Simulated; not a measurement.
Values are calculated unless marked as measured or tabulated.
Initial-state core-level shifts of neutral roentgenium when its valence configuration changes from [Rn] 5f14 6d10 7s1. Code: a radial shooting solver on a logarithmic mesh with Libxc functionals. Model: scalar-relativistic Kohn-Sham, SCAN, spin-polarised, spherical densities, finite nucleus; open shells are filled with parallel spins first (spin-orbit coupling, left out, can overturn this in heavy ions); meta-GGA in the generalised Kohn-Sham scheme; Fermi nuclear charge, rms radius 6.05 fm (estimated from 0.836 A^(1/3) + 0.57 fm). Shifts are changes of the shell-averaged eigenvalues in eV (positive: less bound); the change of the density at the nucleus, which sets a Mossbauer isomer shift, is in e/bohr^3, on a base of 3.695e+07.

\begin{tabular}{lrrrrr}
valence & 2s & 2p & 4s & 5s & density at nucleus \\ \hline
5f13 6d10 7s2 & -10.555 & -10.577 & -11.048 & -10.179 & +2408 \\
5f14 6d9 7s1 7p1 & -4.100 & -4.101 & -4.080 & -4.064 & +176 \\
5f14 6d9.5 7s1 7p0.5 & -2.101 & -2.101 & -2.092 & -2.085 & +86 \\
5f14 6d10 7p1 & -2.433 & -2.429 & -2.458 & -2.483 & -1401 \\
5f13.5 6d10 7s1 7p0.5 & -6.381 & -6.390 & -6.645 & -6.241 & +432 \\
5f13 6d10 7s1 7p1 & -12.816 & -12.835 & -13.340 & -12.506 & +886 \\
5f14 6d9 7s0.5 7p1.5 & -5.169 & -5.168 & -5.158 & -5.151 & -562 \\
5f14 6d8 7s1.5 7p1.5 & -7.155 & -7.158 & -7.088 & -7.034 & +1256 \\
5f14 6d7.5 7s1 7p2.5 & -10.025 & -10.025 & -9.951 & -9.892 & +460 \\
\end{tabular}

Timing: 10 timed runs behind this needed 0.33 to 0.65 s of wall time each (median 0.36 s), on one thread (processor not recorded).
